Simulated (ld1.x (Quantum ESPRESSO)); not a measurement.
**Pr: excitation energies, all-electron against PAW**

ld1.x (Quantum ESPRESSO) 7.5 input, shortened:

```
&input
   title='Pr', zed=59., rel=1, dft='PBE', iswitch=3,
   config='[Xe] 4f2.5 5d0.5 6s2 6p0'
 /
 &inputp
   pseudotype=3, lpaw=.true., tm=.true., lloc=-1, rcloc=1.50,
   nlcc=.true., new_core_ps=.true., rcore=1.30,
   which_augfun='PSQ', rmatch_augfun_nc=.true.
 /
8
5S  1  0   2.00   0.00  1.90  2.45  0.0
6S  2  0   2.00   0.00  1.90  2.45  0.0
5P  2  1   6.00   0.00  2.60  3.35  0.0
6P  3  1   0.00   0.00  2.60  3.35  0.0
5D  3  2   0.50   0.00  3.10  3.60  0.0
5D  3  2   0.00   4.25  3.10  3.60  0.0
4F  4  3   2.50   0.00  1.25  1.75  0.0
4F  4  3   0.00   1.20  1.25  1.75  0.0
 &test
   configts(1)='4f2.5 5s2 5p6 5d0.5 6s2 6p0'
 /
```

Energies are relative to the spin-unpolarised reference configuration 4f2.5 5s2 5p6 5d0.5 6s2 6p0; without spin polarisation the order of configurations can differ from experiment. Not all tests gave a result: test run stopped at test 6 of 7 (negative rho).

Its overlap operator is not positive definite in a basis up to 400 Ry (lowest eigenvalue p -0.68), so the file is unfit for use: the generalised eigenproblem breaks down once the basis is large enough, and its test numbers describe a broken file.

```csv
valence configuration,charge,ΔE all-electron (eV),error AE − PS (meV)
4f3 5s2 5p6 5d0 6s2 6p0,0,-0.066,-238
4f3 5s2 5p6 5d0 6s1 6p0,+1,5.655,-262
4f3 5s2 5p6 5d0 6s0 6p0,+2,16.280,-241
4f3 5s2 5p6 5d1 6s0 6p0,+1,6.580,-416
4f3 5s2 5p5 5d0 6s2 6p0,+1,26.043,-242
```

Levels in the configuration 4f3 5s2 5p5 5d0 6s2 6p0:

| level | all-electron (eV) | pseudo (eV) |
| --- | --- | --- |
| 4f | -11.421 | -11.150 |
| 5s | -49.068 | -49.316 |
| 5p | -31.075 | -31.315 |
| 6s | -9.497 | -9.516 |

Note: ghost state, extra bound levels that the all-electron valence spectrum of the same l lacks: s at -51.6 eV (p not tested). A true bound ghost makes a file unfit for plane-wave use.

Time and hardware: the calculation behind this needed 2.7 s (wall time) on one thread (processor not recorded).
